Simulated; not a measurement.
Reactions of C₃H₈FN, SMILES `CCNCF`.

Calculated with an electronic-structure code (gas phase, PBE0-D4/def2-TZVP geometries, no zero-point term in ΔE). CCSD(T)/CBS is the MP2 limit (def2-TZVPP, def2-QZVPP) plus CCSD(T) − MP2 in def2-TZVPP, frozen cores. This one scheme is used for every species. DFT in def2-TZVPP. For Ge outer-core shells are correlated without core-valence functions, which leaves a few kJ/mol of doubt a bond. Scalar relativity is left out up to krypton. One conformer a species, not always the lowest.

```csv
reaction,HF/CBS(def2) (kJ/mol),CCSD/CBS(def2) (kJ/mol),r2SCAN-D4 (kJ/mol),ωB97X-V (kJ/mol),CCSD(T)/CBS(def2) (kJ/mol)
`CCNCF` + `BN[SiH2]Cl` → `BN(C)[SiH2]Cl` + `CNCF`,40,38,36,35,36
`CCNCF` + `OB[SiH3]` → `FCOB[SiH3]` + `CCN`,27,35,35,34,35
`CCNCF` + `C[Si](O)(F)Cl` → `CCO[Si](C)(F)Cl` + `NCF`,6,15,13,12,15
`CCNCF` + `[NH2][GeH2][OH]` → `C[NH][GeH2][OH]` + `CNCF`,34,38,37,35,38
`CCNCF` + H₂O → ethanol + `NCF`,5,21,15,15,23
`CCNCF` + `C=C(O)O` → `C=C(O)OCF` + `CCN`,27,35,36,35,35
```

Largest T1 diagnostic: 0.014, for `OB[SiH3]`.

Wall times of runs on species here: PBE0-D4/def2-TZVP vibrational analysis (13 runs), 0.8 s to 3.1 min each. They ran on 2 to 4 threads of various AMD EPYC, Arm Neoverse and Intel Xeon processors (where recorded). Some shared hosts; development build.
